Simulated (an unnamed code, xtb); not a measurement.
**CH12N2Si3: which of two isomers lies lower**

Structure a is `C[SiH](N[SiH3])N[SiH3]`, a singlet and structure b is `C[SiH2]N([SiH3])[SiH2]N`, a singlet. Both are isolated molecules in the gas phase, relaxed with B3LYP-D3(BJ)/def2-SVP, each in the lowest conformer that the search found.

a (Å):

```xyz
18

C     2.1615   -0.6486    0.1183
N     0.1986    1.5565    0.7699
N    -0.6825   -1.1429    0.4424
Si    0.6065   -0.1217    1.0280
Si    0.2253    2.9056    1.8724
Si   -0.6260   -2.5127   -0.6361
H     3.0202   -0.0507    0.4623
H     2.3974   -1.7114    0.2936
H     2.0602   -0.4981   -0.9692
H     0.8038   -0.2350    2.5017
H    -0.0512    1.7848   -0.1921
H     1.3302    3.8740    1.5887
H     0.4104    2.3659    3.2476
H    -1.0537    3.6774    1.8072
H    -1.6073   -0.9311    0.8115
H    -0.1100   -2.1454   -1.9897
H     0.2469   -3.6134   -0.1261
H    -2.0179   -3.0293   -0.7787
```

b (Å):

```xyz
18

C     1.3065   -0.2460   -1.0358
N    -1.4286   -0.8071    0.0933
N    -2.4978   -2.6963    1.8630
Si   -0.5454   -0.3130   -1.3479
Si   -1.5094    0.2549    1.4942
Si   -2.2862   -2.3335    0.1837
H     1.5423    0.4830   -0.2437
H     1.6811   -1.2317   -0.7164
H     1.8517    0.0537   -1.9459
H    -0.8511   -1.3117   -2.4154
H    -1.0184    1.0260   -1.8095
H    -0.8840    1.5467    1.0769
H    -0.7369   -0.2578    2.6629
H    -2.9097    0.5262    1.9260
H    -1.4953   -3.3408   -0.5836
H    -3.6682   -2.2762   -0.3759
H    -3.3976   -2.9933    2.2240
H    -1.7340   -2.9993    2.4582
```

Problem. Estimate E(b) − E(a) at the level CCSD(T)/def2-SVP + ΔMP2/def2-TZVPP.

Solution. Too close to call at this level: CCSD(T)/def2-SVP + ΔMP2/def2-TZVPP gives E(b) − E(a) = −0.032 eV.

Level by level:

```csv
level,geometry,E(b) − E(a) (eV),departure from the last row (eV),"job, with rough time for the two"
B3LYP-D3(BJ)/def2-SVP,B3LYP-D3(BJ)/def2-SVP,−0.012,+0.020,"optimisation, 2.8 min"
HF/def2-SVP,B3LYP-D3(BJ)/def2-SVP,+0.045,+0.077,part of the CCSD(T) run
MP2/def2-SVP,B3LYP-D3(BJ)/def2-SVP,−0.045,−0.012,part of the CCSD(T) run
CCSD(T)/def2-SVP,B3LYP-D3(BJ)/def2-SVP,−0.038,−0.006,single point
CCSD(T)/def2-SVP + ΔMP2/def2-TZVPP,B3LYP-D3(BJ)/def2-SVP,−0.032,,"single point, 74 s"
```

As drawn, both hold the same kinds of bond in the same numbers.

The largest departure from CCSD(T)/def2-SVP + ΔMP2/def2-TZVPP is that of HF/def2-SVP, 0.077 eV. Levels run at GFN2-xTB geometries aren't shown. The last row adds to CCSD(T) the change of the MP2 difference between the two basis sets, here +0.006 eV.

With thermal terms from frequencies at re-optimised GFN2-xTB minima (ideal gas, soft modes damped towards free rotors, one conformer each, 298.15 K, 1 atm): on the last row, ΔE + ΔZPE = −0.018, ΔH = −0.030, ΔG = +0.008 eV.

The correlated steps freeze 18 core orbitals. Codes used: unnamed code, xtb 6.7.1; the last row on 4 threads of Arm Neoverse V1 on a shared host.

Wall times with 18 atoms in the input: unnamed code (10 runs), 0.22 to 96 s each. They ran on 4 threads of Arm Neoverse V1. The times give a sense of scale. The machines were shared, and the unnamed code was a development build.
